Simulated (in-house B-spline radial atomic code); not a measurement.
Inner levels of einsteinium as electrons are removed. A shift is the extra binding of the orbital against the neutral atom ([Rn] 5f11 7s2). The density at the nucleus is averaged over the nuclear charge. Computed with a B-spline radial code for spherical atoms: Dirac-Hartree-Fock, average of the configuration, finite nuclei.

| ion | configuration | shift of 4f7/2 (eV) | shift of 1s1/2 (eV) | shift of 2p1/2 (eV) | radius of 4f7/2 (bohr) | radius of 1s1/2 (bohr) | radius of 2p1/2 (bohr) | Σ<r²> (bohr²) | change of density at nucleus (bohr⁻³) |
| --- | --- | --- | --- | --- | --- | --- | --- | --- | --- |
| Es46+ | [Kr] 4d10 4f7 | 1793.41 | 1998.93 | 1986.93 | 0.28017 | 0.012201 | 0.040299 | 2.7647 | -21224.9 |
| Es47+ | [Kr] 4d10 4f6 | 1874.03 | 2092.49 | 2081.92 | 0.27782 | 0.012201 | 0.040301 | 2.6486 | -20091.2 |
| Es48+ | [Kr] 4d10 4f5 | ? | ? | ? | ? | ? | ? | ? | ? |
| Es49+ | [Kr] 4d10 4f4 | 2038.34 | 2283.86 | 2276.27 | 0.27326 | 0.012201 | 0.040304 | 2.4267 | -17723.2 |
| Es50+ | [Kr] 4d10 4f3 | 2122.01 | 2381.68 | 2375.63 | 0.27105 | 0.012201 | 0.040306 | 2.3207 | -16488.9 |
| Es51+ | [Kr] 4d10 4f2 | ? | ? | ? | ? | ? | ? | ? | ? |
| Es52+ | [Kr] 4d10 4f1 | 2292.37 | 2581.57 | 2578.69 | 0.26676 | 0.012201 | 0.040309 | 2.1178 | -13919.6 |

Q: Fill in the row of Es48+.

A: shift of 4f7/2 (eV): 1955.68; shift of 1s1/2 (eV): 2187.46; shift of 2p1/2 (eV): 2178.37; radius of 4f7/2 (bohr): 0.27551; radius of 1s1/2 (bohr): 0.012201; radius of 2p1/2 (bohr): 0.040302; Σ<r²> (bohr²): 2.536; change of density at nucleus (bohr⁻³): -18924.

Q: Fill in the row of Es51+.

A: shift of 4f7/2 (eV): 2206.69; shift of 1s1/2 (eV): 2480.92; shift of 2p1/2 (eV): 2476.44; radius of 4f7/2 (bohr): 0.26889; radius of 1s1/2 (bohr): 0.012201; radius of 2p1/2 (bohr): 0.040307; Σ<r²> (bohr²): 2.2178; change of density at nucleus (bohr⁻³): -15221.1.

Time and hardware: 8 timed runs behind this took 0.59 to 2.6 s of wall time each (median 0.94 s), on one thread (processor not recorded).
